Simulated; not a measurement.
Basis sets compared for cis-V(py)2Br4 (C₁₀H₁₀Br₄N₂V). Total charge 0; doublet. Geometry PBE-D4/def2-SVP. The program on 2 threads of AMD EPYC 7R13 on a shared host and a share (18 GiB) of an NVIDIA H100 80GB HBM3; times are rough, and most runs start from earlier orbitals.

```xyz
27

Br   -1.951   -1.785   -3.254
Br   -2.695   -3.206   -0.177
Br   -2.925    0.336   -0.526
Br    0.737   -2.689   -1.092
C    -0.472    0.229    1.628
C    -0.004    0.487    2.922
C     0.281   -0.593    3.767
C     0.087   -1.892    3.277
C    -0.367   -2.063    1.965
C     1.196    0.549   -1.092
C     1.988    1.645   -1.455
C     1.517    2.525   -2.438
C     0.266    2.270   -3.017
C    -0.471    1.162   -2.584
N    -0.643   -1.021    1.149
N    -0.017    0.313   -1.637
V    -1.323   -1.423   -0.978
H    -0.748    1.049    0.948
H     0.122    1.528    3.255
H     0.644   -0.426    4.793
H     0.284   -2.776    3.899
H    -0.528   -3.063    1.537
H     1.548   -0.189   -0.357
H     2.965    1.790   -0.972
H     2.117    3.393   -2.752
H    -0.149    2.921   -3.800
H    -1.459    0.927   -3.006
```

Single mean-field runs in def2-TZVP are fitted with def2-universal-jkfit. No other spin state of charge 0 was run. Another isomer (doublet) lies 0.06 eV lower at PBE0-D4/def2-TZVP; other spin states weren't run for this one.

Binding counts from free atoms (Br doublet, C triplet, N quartet, V quartet, H doublet) in the same basis, without a counterpoise term.

| level | functions | energy (Eh) | HOMO (eV) | LUMO (eV) | binding per atom (eV) | wall time |
| --- | --- | --- | --- | --- | --- | --- |
| PBE-D4/def2-SVP | 377 | -11733.4003 | -4.78 | -4.53 | – | 13 s |
| PBE0-D4/def2-SVP | 377 | -11733.7720 | -6.90 | -3.98 | 4.69 | 14 s |

Estimate the rows for PBE-D4/def2-TZVP (with forces), PBE0-D4/def2-TZVP.


```
                         level  functions  energy (Eh)  HOMO (eV)  LUMO (eV)  binding per atom (eV)  wall time
PBE-D4/def2-TZVP (with forces)        669  -11735.2955      -4.92      -4.67                      –       10 s
             PBE0-D4/def2-TZVP        669  -11735.6608      -7.04      -4.01                      –       16 s
```
